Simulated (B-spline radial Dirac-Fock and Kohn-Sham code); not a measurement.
**How the binding energies of Md³³⁺ add up**

System: mendelevium as Md³³⁺, configuration [Xe] 4f14; nuclear rms radius 5.8921 fm (A = 258).

Calculated with a radial B-spline solver, using relaxed Dirac-Fock hole states (ΔSCF) with Breit and QED corrections and a finite nucleus. Correlation energy is missing from these numbers. Energies are counted from the vacuum level.

All terms are in eV, carry their sign (relaxation lowers the binding energy) and add up to the binding energy; ⟨r⟩ is the mean radius of the orbital in the initial state.

```
subshell  −ε (Koopmans)  relaxation    Gaunt  retardation      QED  binding energy  ⟨r⟩ (bohr)
      1s       147700.9      -97.37  -742.60        72.65  -358.94        146574.6       0.012
      2s        29652.4      -51.65   -95.76         7.80   -63.33         29449.5       0.049
   2p1/2        28703.1      -58.21  -159.12        13.69    -8.19         28491.2       0.039
   2p3/2        22537.8      -50.02   -95.25        23.91    -8.96         22407.5       0.050
      3s         8538.5      -23.87   -20.32         1.79   -14.83          8481.3       0.127
   3p1/2         8104.2      -25.65   -33.03         2.30    -2.38          8045.4       0.119
   3p3/2         6632.4      -21.45   -19.36         5.10    -2.52          6594.2       0.139
   3d3/2         5964.8      -25.25   -14.87         1.56     0.94          5927.1       0.119
   3d5/2         5685.9      -23.93   -10.67         1.69     0.29          5653.2       0.125
      4s         3043.7       -6.42    -5.44         0.52    -4.13          3028.2       0.273
   4p1/2         2839.9       -6.69    -8.67         0.61    -0.57          2824.6       0.269
   4p3/2         2427.9       -4.99    -4.78         1.38    -0.64          2418.8       0.306
   4d3/2         2107.7       -5.50    -3.15         0.31     0.29          2099.7       0.299
   4d5/2         2033.8       -5.03    -2.08         0.36     0.12          2027.2       0.309
   4f5/2         1617.6       -6.08    -0.70        -0.02     0.30          1611.1       0.289
   4f7/2         1596.9       -5.81    -0.19         0.00     0.22          1591.1       0.294
      5s         1390.4       -0.79    -1.78         0.18    -1.29          1386.7       0.527
   5p1/2         1293.9       -0.84    -2.66         0.19    -0.16          1290.4       0.535
   5p3/2         1164.5       -0.60    -1.51         0.46    -0.19          1162.7       0.592
```

For the deepest level, K (1s), the Breit terms make up -0.457 % of the binding energy, QED -0.245 % and orbital relaxation -0.066 %.

Spin-orbit splittings: 2p 6083.7 eV, 3p 1451.3 eV, 3d 273.9 eV, 4p 405.8 eV, 4d 72.53 eV, 4f 20.02 eV, 5p 127.7 eV.

Going to the tabulated ground configuration of the next ion removes an electron from O3 (5p3/2), computed at 1162.7 eV. NIST lists 1160 ± 60 eV as the ionisation energy of this species (theoretical), -2.69 eV from the computed value, within the stated uncertainty.
